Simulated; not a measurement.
Results of a calculation; reference values are marked as such.
Kinetic energies: the exact non-interacting value of the Kohn-Sham orbitals and orbital-free approximations, in hartree. Species: Rf4+ [Rn] 5f14; K [Ar] 4s1; Li [He] 2s1; K4+ [Ne] 3s2 3p3; Zn [Ar] 3d10 4s2. Code: a radial shooting solver on a logarithmic mesh with Libxc functionals. Model: non-relativistic Kohn-Sham, exchange-only LDA, spin-polarised, spherical densities, point nucleus. Every spin shell is full or empty, so the densities are truly spherical. Functionals are evaluated on that one density, not self-consistently.

\begin{tabular}{lrrrrr}
functional & Rf4+ & K & Li & K4+ & Zn \\ \hline
exact & 34316.3 & 596.711 & 7.19340 & 591.673 & 1773.91 \\
Thomas-Fermi & 32865 & 554.93 & 6.4507 & 549.94 & 1661.0 \\
von Weizsacker & 11113 & 342.62 & 7.0002 & 344.41 & 874.36 \\
TF + vW & 43978 & 897.54 & 13.451 & 894.34 & 2535.4 \\
TF + vW/9 & 34100 & 593.00 & 7.2285 & 588.20 & 1758.2 \\
TF + vW/5 & 35087 & 623.45 & 7.8507 & 618.82 & 1835.9 \\
LC94 & 34330 & 597.35 & 7.2129 & 592.41 & 1771.7 \\
APBEK & 34335 & 598.06 & 7.2096 & 593.10 & 1773.3 \\
revAPBEK & 34376 & 599.97 & 7.2715 & 595.06 & 1777.6 \\
Perdew 92 & 34102 & 593.07 & 7.2300 & 588.28 & 1758.4 \\
Thakkar & 34027 & 595.70 & 7.2323 & 590.84 & 1763.8 \\
Pearson & 34057 & 588.25 & 6.8960 & 583.03 & 1750.8 \\
LKT & 39265 & 766.22 & 11.333 & 763.26 & 2186.8 \\
PG1 & 38164 & 733.02 & 10.792 & 730.09 & 2100.7 \\
DePristo-Kress & 34249 & 596.93 & 7.1714 & 591.93 & 1770.2 \\
Ernzerhof & 34162 & 596.22 & 7.4306 & 591.65 & 1764.9 \\
\end{tabular}

Cost: 5 timed runs behind this took 0.11 to 0.47 s of wall time each (median 0.2 s), on one thread (processor not recorded).
